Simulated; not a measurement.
Te3+, 49 electrons, occupied as [Kr] 4d10 5s2 5p1 (the NIST ground configuration).

Method: scalar-relativistic Kohn-Sham, PBE, spin-polarised, spherical densities, point nucleus; open shells are filled with parallel spins first (spin-orbit coupling, left out, can overturn this in heavy ions); computed with a radial shooting solver on a logarithmic mesh with Libxc functionals.

Energy parts (hartree):
total: -6792.48660
kinetic: 7117.15349
electron-nucleus: -16376.19687
Hartree: 2641.18718
exchange-correlation: -174.63040

Orbitals (lengths in bohr, moments of r in powers of bohr; <r^-3> diverges for s and p1/2; r(max) is where P^2 peaks):
orbital,occ.,eigenvalue (hartree),<1/r>,<r^-3>,<r>,r(max)
1s up,1,-1163.513,55.58,-,0.02781,0.01794
1s down,1,-1163.512,55.58,-,0.02781,0.01794
2s up,1,-179.3945,12.72,-,0.1198,0.1013
2s down,1,-179.3940,12.72,-,0.1198,0.1013
2p up,3,-161.1554,12.19,5395,0.1048,0.08123
2p down,3,-161.1543,12.19,5395,0.1048,0.08123
3s up,1,-36.61558,4.545,-,0.3221,0.2926
3s down,1,-36.61440,4.545,-,0.3221,0.2926
3p up,3,-30.68712,4.323,1021,0.3202,0.2863
3p down,3,-30.68576,4.323,1021,0.3202,0.2863
3d up,5,-21.72544,4.088,140.6,0.2968,0.2379
3d down,5,-21.72417,4.088,140.6,0.2968,0.2379
4s up,1,-7.17683,1.822,-,0.7643,0.7009
4s down,1,-7.17381,1.822,-,0.7642,0.7010
4p up,3,-5.33913,1.665,194.3,0.8204,0.7378
4p down,3,-5.33579,1.665,194.4,0.8200,0.7379
4d up,5,-2.66071,1.374,19.69,0.9658,0.8101
4d down,5,-2.65443,1.377,19.78,0.9628,0.8099
5s up,1,-1.58606,0.6758,-,1.922,1.732
5s down,1,-1.54927,0.6793,-,1.918,1.722
5p up,1,-1.17952,0.5766,24.44,2.227,1.986
5p down,0,-1.14069,0.5766,24.54,2.231,1.979

The highest occupied level is 5p up at -32.096 eV. For comparison, the ionisation energy in NIST's Atomic Spectra Database is 37.416 eV (measured). In exact Kohn-Sham theory the highest level is minus the ionisation energy, but local and semilocal functionals leave it too shallow, through self-interaction and a potential that decays too fast; potentials with the right tail come closer. Summed over all electrons, <r^2> = 32.75 bohr^2, which gives a Langevin (diamagnetic) susceptibility term of -25.9 x 10^-6 cm^3/mol. Spin moment in Bohr magnetons: 1. The density falls to 0.001 e/bohr^3 at r = 3.61 bohr.

Time and hardware: the run behind this needed 0.3 s of wall time on one thread of Arm Neoverse N1. The host was shared with other jobs.
